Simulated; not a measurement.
Reactions of `B[CH2][GeH2][SeH]`.

Isolated molecules relaxed with PBE0-D4/def2-TZVP; ΔE leaves out vibrations. CCSD(T)/CBS is the MP2 limit (def2-TZVPP, def2-QZVPP) plus CCSD(T) − MP2 in def2-TZVPP, frozen cores. This one scheme is used for every species. DFT in def2-TZVPP. B3LYP here is the variant with VWN-RPA as its local correlation; programs differ in this. For Ge, Se outer-core shells are correlated without core-valence functions, which leaves a few kJ/mol of doubt a bond. Scalar relativity is left out up to krypton. Each species was taken in one conformer, which may not be the lowest. Close contacts that the SMILES don't draw, and that count in the energies: H···Al 1.92 Å in `B[S][Al]([F])[F]`.

```csv
reaction,B3LYP-D4 (kJ/mol),r2SCAN-D4 (kJ/mol),CCSD(T)/CBS(def2) (kJ/mol)
`B[CH2][GeH2][SeH]` + `O[SiH](O)O` → `O[Si](O)(O)[SeH]` + `B[CH2][GeH3]`,-3,-8,-4
`B[CH2][GeH2][SeH]` + H₂O → `[OH][GeH2][SeH]` + `BC`,-28,-29,-17
`B[CH2][GeH2][SeH]` + HCl → `[Cl][GeH2][SeH]` + `BC`,-67,-65,-56
`B[CH2][GeH2][SeH]` + `[F][Al]([F])[SH]` → `B[S][Al]([F])[F]` + `[CH3][GeH2][SeH]`,-69,-84,-77
`B[CH2][GeH2][SeH]` + CH₃OH → `C[O][GeH2][SeH]` + `BC`,-32,-31,-24
`B[CH2][GeH2][SeH]` + `N#CO` → `BOC#N` + `[CH3][GeH2][SeH]`,-109,-103,-105
`B[CH2][GeH2][SeH]` + `FC([SiH3])S` → `BSC(F)[SiH3]` + `[CH3][GeH2][SeH]`,-77,-79,-75
`B[CH2][GeH2][SeH]` + `[OH][AlH][OH]` → `[OH][Al]([OH])[SeH]` + `B[CH2][GeH3]`,-49,-58,-55
```

Largest T1 diagnostic: 0.016, for `BOC#N`.

Wall times of runs on species here (2 to 11 atoms): PBE0-D4/def2-TZVPP single point (20 runs), 0.2 to 7 s each; PBE0-D4/def2-TZVP vibrational analysis (19 runs), 0.8 s to 3.4 min each. They ran on 2 to 4 threads of various AMD EPYC, Arm Neoverse and Intel Xeon processors (where recorded). Some hosts were shared with other jobs. The program was a development build.
